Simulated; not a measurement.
Consider the formal exchange of groups at a Ge–O bond: `OC(F)[O][GeH3]` + `BCBr` → `B[CH]([GeH3])Br` + `OC(O)F`.

Computed with an electronic-structure code on PBE0-D4/def2-TZVP structures; ΔE is electronic, products minus reactants. CCSD(T)/CBS adds triple-zeta CCSD(T) − MP2 to the extrapolated MP2 energy (def2 sets, frozen cores). DFT in def2-TZVPP. B3LYP here is the variant with VWN-RPA as its local correlation; programs differ in this. For Br, Ge outer-core shells are correlated without core-valence functions, which leaves a few kJ/mol of doubt a bond. Scalar relativity is left out up to krypton. One conformer a species, not always the lowest. Close contacts that the SMILES don't draw, and that count in the energies: Br···B 2.32 Å in `BCBr`.

`OC(F)[O][GeH3]`:

Cartesian coordinates in Å:
```
O -1.108 0.758 0.712
C 0.106 1.182 0.207
F 1.030 1.135 1.247
O 0.484 0.390 -0.803
Ge 0.202 -1.398 -0.689
H -1.276 1.213 1.543
H 0.089 2.228 -0.123
H 0.562 -1.892 0.715
H -1.257 -1.692 -1.055
H 1.168 -1.925 -1.754
```

`BCBr`:

Z-matrix (Å, degrees):
```
B
Br 1 2.319
C 1 1.554 2 57.8
H 1 1.193 2 106.4 3 114.6
H 1 1.193 2 106.4 3 -114.6
H 3 1.085 1 120.9 2 103.6
H 3 1.086 1 120.9 2 -103.6
```

`B[CH]([GeH3])Br`:

Z-matrix (Å, degrees):
```
C
Ge 1 2.010
Br 1 1.945 2 106.9
B 1 1.522 2 101.9 3 123.8
H 1 1.090 2 104.3 3 -113.8
H 2 1.532 1 105.5 3 51.8
H 2 1.537 1 109.6 3 171.2
H 2 1.533 1 109.3 3 -67.4
H 4 1.193 1 121.9 2 -95.2
H 4 1.199 1 117.5 2 78.9
```

`OC(O)F`:

```xyz
7

O     0.222   -1.077   -0.472
C     0.108    0.003    0.380
O    -0.539    1.068   -0.184
F     1.390    0.331    0.690
H    -0.666   -1.361   -0.708
H    -0.419   -0.233    1.311
H    -0.096    1.270   -1.018
```

| level | ΔE (kcal/mol) | difference from CCSD(T)/CBS |
| --- | --- | --- |
| PBE-D4 | 11.3 | 0.5 |
| r2SCAN-D4 | 12.6 | 1.8 |
| PBE0-D4 | 11.0 | 0.2 |
| ωB97X-V | 12.2 | 1.4 |
| ωB97M-V | 12.0 | 1.2 |
| PBE | 11.7 | 0.9 |
| PBE0 | 11.3 | 0.5 |
| B3LYP | 12.7 | 1.9 |
| HF/def2-TZVPP | 13.1 | 2.3 |
| MP2/def2-TZVPP | 11.5 | 0.7 |
| SCS-MP2/def2-TZVPP | 12.2 | 1.4 |
| CCSD/def2-TZVPP | 11.5 | 0.7 |
| CCSD(T)/def2-TZVPP | 11.7 | 0.9 |
| HF/def2-QZVPP | 13.4 | 2.6 |
| SCS-MP2/def2-QZVPP | 11.8 | 1.0 |
| MP2/CBS(def2) | 10.6 | -0.2 |
| CCSD(T)/CBS | 10.8 | 0 |

Largest T1 diagnostic among the species: 0.012.

In def2-TZVPP, CCSD(T) changes the Hartree–Fock value by −1.4 kcal/mol (the triples alone add +0.2 kcal/mol) and MP2 changes it by −1.6 kcal/mol.

CCSD(T)/CBS has its own doubt, a few kJ/mol and more with outer-core shells, so smaller differences from it don't rank the levels.

Wall-clock times of runs on species here (7 to 10 atoms): PBE-D4/def2-TZVPP single point (4 runs), 0.95 to 2.9 s each; r2SCAN-D4/def2-TZVPP single point (4 runs), 1.6 to 6 s each; B97M-V/def2-TZVPP single point (3 runs), 3 to 12 s each; wB97M-V/def2-TZVPP single point (4 runs), 3.6 to 15 s each; PBE0-D4/def2-TZVP relaxation (4 runs), 7.5 to 45 s each; CCSD(T)/def2-TZVPP single point (4 runs), 14 s to 4.3 min each. They ran on 2 to 4 threads of AMD EPYC 9R45 or Arm Neoverse V1. The hosts were shared with other jobs. The program was a development build.
